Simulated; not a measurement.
Reaction (formal exchange of groups at the Si–O bond): `O[Si](O)(O)Cl` + `OC[SiH2]Cl` → `O[Si](O)(Cl)[SiH2]Cl` + `OCO`

Computed with an electronic-structure code on PBE0-D4/def2-TZVP structures; ΔE is electronic, products minus reactants. CBS: MP2 limit from def2 TZ/QZ plus the TZ coupled-cluster correction, frozen cores. This one scheme is used for every species. Each species was taken in one conformer, which may not be the lowest.

`O[Si](O)(O)Cl`:

Cartesian coordinates in Å:
```
O 1.013 -1.243 0.152
Si 0.015 0.024 0.005
O -0.605 0.056 -1.492
O -1.185 -0.101 1.086
Cl 1.063 1.763 0.346
H 1.813 -1.252 -0.375
H -1.152 0.802 -1.739
H -0.962 -0.048 2.016
```

`OC[SiH2]Cl`:

Cartesian coordinates in Å:
```
O -1.409 1.025 -0.134
C -0.089 0.846 0.346
Si 0.515 -0.921 0.113
Cl 0.245 -1.357 -1.889
H -1.440 0.733 -1.050
H -0.106 1.079 1.416
H 0.616 1.552 -0.117
H 1.959 -1.063 0.428
H -0.291 -1.893 0.887
```

`O[Si](O)(Cl)[SiH2]Cl`:

```xyz
10

O     1.209    1.500    0.082
Si    0.696   -0.022   -0.214
O     1.631   -1.055    0.621
Cl    0.835   -0.350   -2.248
Si   -1.520   -0.394    0.417
Cl   -2.620    1.096   -0.500
H     0.936    2.192   -0.524
H     2.585   -0.993    0.536
H    -1.719   -0.271    1.882
H    -2.031   -1.704   -0.053
```

`OCO`:

Cartesian coordinates in Å:
```
O -1.082 -0.378 0.415
C 0.209 -0.334 -0.115
O 0.713 0.965 -0.213
H -1.048 -0.017 1.307
H 0.136 -0.821 -1.093
H 0.928 -0.875 0.510
H 0.144 1.459 -0.811
```

| species | HF/def2-TZVPP energy (Eh) |
| --- | --- |
| `O[Si](O)(O)Cl` | -975.13433 |
| `OC[SiH2]Cl` | -864.18747 |
| `O[Si](O)(Cl)[SiH2]Cl` | -1649.26168 |
| `OCO` | -189.99837 |

(1) Work out ΔE.

Largest T1 diagnostic among the species: 0.011.

Results:

(1) ΔE = (-1649.26168) + (-189.99837) − (-975.13433) − (-864.18747) = 0.06175 Eh = +162.1 kJ/mol. CCSD(T)/CBS gives +156.9 kJ/mol.

From PBE to PBE0 (25 % exact exchange), in def2-TZVPP and without D4, ΔE moves by +9.0 kJ/mol.

Wall times of runs on species here (7 to 10 atoms): PBE0-D4/def2-TZVPP single point (4 runs), 1 to 4 s each on 2 to 4 threads, plus one NVIDIA H100 GPU for one of the runs; PBE0-D4/def2-TZVP relaxation (4 runs), 6 to 33 s each on 2 to 4 threads, plus one NVIDIA H100 GPU for one of the runs; CCSD(T)/def2-TZVPP single point (4 runs), 4 s to 1.8 min each on 2 to 4 threads, plus one NVIDIA H100 GPU for one of the runs; PBE0-D4/def2-TZVP vibrational analysis (2 runs), 70 s to 2.5 min each on 2 to 4 threads. They ran on AMD EPYC 7R13 or Arm Neoverse V1. The hosts and some GPUs were shared with other jobs. The program was a development build.
